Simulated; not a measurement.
## Relative energies of CH7BSSi isomers

2 of its isomers, all singlets with charge 0: A = `B[SiH2]CS`; B = `[SiH3]CBS`.

Shapes, held fixed at every level: PBE0-D4/def2-TZVP. Flexible molecules stand in one conformer, not always the lowest. Programs: an electronic-structure code.

A:

```xyz
11

B    -1.0826    1.9407   -0.0387
Si   -0.1116    0.3720    0.7549
C     0.4365   -0.8976   -0.5298
S     1.3035   -2.2671    0.2656
H    -1.2922    2.0605   -1.2106
H    -1.4791    2.8107    0.6803
H     1.0867    0.8686    1.4931
H    -1.0013   -0.2938    1.7511
H    -0.4494   -1.2599   -1.0574
H     1.0880   -0.3997   -1.2523
H     1.5668   -2.9914   -0.8355
```

B:

```xyz
11

Si   -0.8563    1.2141    0.0682
C     0.3504   -0.0685    0.7465
B     1.1216   -0.7114   -0.4300
S     0.6159   -2.1803   -1.3034
H    -1.9168    0.5416   -0.7272
H    -1.4948    1.9523    1.1905
H    -0.1524    2.1906   -0.8036
H    -0.2471   -0.7763    1.3293
H     1.0190    0.4751    1.4215
H     2.1077   -0.2087   -0.8838
H    -0.4819   -2.4855   -0.5874
```

Electronic energies in kJ/mol, without zero-point or thermal terms.

(1) Which isomer should be the most stable, and roughly by how much?

Results:

(1) B < A in rising energy, over a span of 200 kJ/mol, by CCSD(T)/CBS estimate. All levels agree on that. The B − A difference spans -208.2 to -199.4 kJ/mol over the levels. The CBS estimate extrapolates MP2 from def2-TZVPP and def2-QZVPP and adds CCSD(T) − MP2 in the triple-zeta set, cores frozen.

| level | kind | B − A |
| --- | --- | --- |
| HF/def2-SVP | Hartree–Fock | -202.7 |
| BHLYP-D4/def2-TZVPP | global hybrid | -200.7 |
| r2SCAN0-D4/def2-TZVPP | global hybrid | -208.2 |
| wB97M-V/def2-TZVPP | range-separated hybrid | -204.4 |
| B2PLYP/def2-TZVPP | double hybrid | -203.7 |
| CCSD/def2-TZVPP | coupled cluster or CI | -199.4 |
| CCSD(T)/CBS estimate | coupled cluster or CI | -200.1 |

Timing: 14 of the runs behind this (inputs of 11 atoms) took 4.4 s to 10 min of wall time each (median 10 s), on 2 threads of Arm Neoverse V1. Of these: CCSD(T)/def2-SVP single point (2 runs), 4.4 to 5.5 s each; r2SCAN0-D4/def2-TZVPP single point (2 runs), 8.5 to 10 s each; wB97M-V/def2-TZVPP single point (2 runs), 19 to 22 s each; CCSD(T)/def2-TZVPP single point (2 runs), 7.6 to 10 min each. Each time covers all that its run computed. The hosts were shared, so the times are rough. The program was a development build.
